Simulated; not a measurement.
Species: the zinc ion Zn+. Configuration: [Ar] 3d10 4s1.

Calculated with a radial shooting solver on a logarithmic mesh with Libxc functionals: Dirac Kohn-Sham, PBE, spin-unpolarised, spherical densities, point nucleus.

Energy parts (eV):
| part | energy |
|---|---|
| total | -48864.051 |
| kinetic | 49772.183 |
| electron-nucleus | -117612.333 |
| Hartree | 20918.025 |
| exchange-correlation | -1941.926 |

Orbitals (lengths in bohr, moments of r in powers of bohr):
1s1/2: occ. 2; eigenvalue (eV) -9532.888; <r^2> 0.003405
2s1/2: occ. 2; eigenvalue (eV) -1167.417; <r^2> 0.06030
2p1/2: occ. 2; eigenvalue (eV) -1029.201; <r^2> 0.04716
2p3/2: occ. 4; eigenvalue (eV) -1005.326; <r^2> 0.04869
3s1/2: occ. 2; eigenvalue (eV) -138.8619; <r^2> 0.5366
3p1/2: occ. 2; eigenvalue (eV) -95.1205; <r^2> 0.5899
3p3/2: occ. 4; eigenvalue (eV) -92.0611; <r^2> 0.6082
3d3/2: occ. 4; eigenvalue (eV) -19.9750; <r^2> 1.065
3d5/2: occ. 6; eigenvalue (eV) -19.6159; <r^2> 1.085
4s1/2: occ. 1; eigenvalue (eV) -13.9969; <r^2> 6.645

The highest occupied level is 4s1/2 at -13.997 eV. For comparison, the ionisation energy in NIST's Atomic Spectra Database is 17.964 eV (measured). In exact Kohn-Sham theory the highest level is minus the ionisation energy, but local and semilocal functionals leave it too shallow, through self-interaction and a potential that decays too fast; potentials with the right tail come closer. Summed over all electrons, <r^2> = 22.52 bohr^2, which gives a Langevin (diamagnetic) susceptibility term of -17.8 x 10^-6 cm^3/mol.

Run on one thread of a shared host, so times are rough (Arm Neoverse N1): 0.14 s of CPU time, 0.14 s wall, 16 iterations on 2546 mesh points.

Beside tabulated values, note that spin-unpolarised runs miss the spin-polarisation part of the exchange energy of open shells.
